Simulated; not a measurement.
Program: an electronic-structure code. Geometries: PBE0-D4/def2-TZVP. ΔE: electronic, gas phase. CCSD(T)/CBS adds triple-zeta CCSD(T) − MP2 to the extrapolated MP2 energy (def2 sets, frozen cores). DFT in def2-TZVPP. B3LYP here is the variant with VWN-RPA as its local correlation; programs differ in this. One conformer a species, not always the lowest.

Consider the ligand exchange at the Si–C bond: `OC(O)(F)[SiH3]` + `O[SiH2]S` → `O[SiH2]S[SiH3]` + `OC(O)F`.

`OC(O)(F)[SiH3]`:

Z-matrix (Å, degrees):
```
C
O 1 1.392
F 1 1.375 2 103.2
O 1 1.373 2 111.9 3 -117.6
Si 1 1.928 2 113.8 3 118.1
H 2 0.963 1 107.8 3 176.5
H 4 0.968 1 107.7 2 51.9
H 5 1.482 1 107.7 2 -61.2
H 5 1.482 1 110.3 2 177.4
H 5 1.487 1 107.2 2 57.1
```

`O[SiH2]S`:

Cartesian coordinates in Å:
```
O -0.895 0.040 1.206
Si -0.329 0.290 -0.315
S 1.419 -0.844 -0.768
H -1.030 -0.869 1.480
H -1.289 -0.146 -1.360
H -0.069 1.744 -0.379
H 2.193 -0.215 0.134
```

`O[SiH2]S[SiH3]`:

```xyz
10

O     0.341   -0.529    1.863
Si   -0.820    0.406    1.173
S    -0.120    1.446   -0.553
Si    0.546   -0.256   -1.669
H     1.164   -0.102    2.108
H    -1.901   -0.539    0.826
H    -1.297    1.483    2.076
H     0.569    0.153   -3.095
H     1.909   -0.670   -1.256
H    -0.392   -1.390   -1.473
```

`OC(O)F`:

Cartesian coordinates in Å:
```
O 0.853 -0.145 -0.827
C 0.089 -0.213 0.321
O -1.103 0.449 0.215
F 0.866 0.349 1.283
H 0.351 -0.550 -1.540
H -0.144 -1.240 0.625
H -0.911 1.350 -0.076
```

(1) Is it downhill or uphill in electronic energy at CCSD(T)/CBS, and by how much? (Best estimate.)

(2) What do these levels give: PBE-D4, PBE0-D4, B3LYP-D4, B2PLYP, PBE, r2SCAN, PBE0, HF/def2-TZVPP, CCSD(T)/def2-TZVPP, HF/def2-QZVPP, MP2/def2-QZVPP, HF/CBS(def2)? (Best estimate.)

Largest T1 diagnostic among the species: 0.013.

Answers

(1) The calculation gave: Downhill: ΔE = -0.99 eV.

(2) Computed: PBE-D4 -0.95, PBE0-D4 -1.02, B3LYP-D4 -0.95, B2PLYP -0.97, PBE -0.92, r2SCAN -0.98, PBE0 -1.00, HF/def2-TZVPP -1.07, CCSD(T)/def2-TZVPP -0.99, HF/def2-QZVPP -1.06, MP2/def2-QZVPP -1.06, HF/CBS(def2) -1.06 eV.

The D4 term adds −0.04 eV with B3LYP and −0.02 eV with PBE0; it sums over pairs of atoms, weighted by their polarisabilities, and B3LYP, whose exchange is more repulsive, gets the larger term. From PBE to PBE0 (25 % exact exchange), in def2-TZVPP and without D4, ΔE moves by −0.08 eV.

Wall times of runs on species here (7 to 10 atoms): PBE-D4/def2-TZVPP single point (4 runs), 1.8 to 4.4 s each on 2 to 4 threads; PBE0-D4/def2-TZVPP single point (4 runs), 2.1 to 6 s each on 2 to 4 threads; B3LYP-D4/def2-TZVPP single point (4 runs), 2.6 to 9 s each on 2 to 4 threads; PBE0-D4/def2-TZVP relaxation (4 runs), 15 s to 2.4 min each on 2 to 4 threads; CCSD(T)/def2-TZVPP single point (4 runs), 44 s to 2.9 min each on 2 to 4 threads; PBE0-D4/def2-TZVP vibrational analysis (2 runs), 60 s to 1.9 min each on 2 threads. They ran on various AMD EPYC and Arm Neoverse processors (where recorded). Some hosts were shared, and the program was a development build.
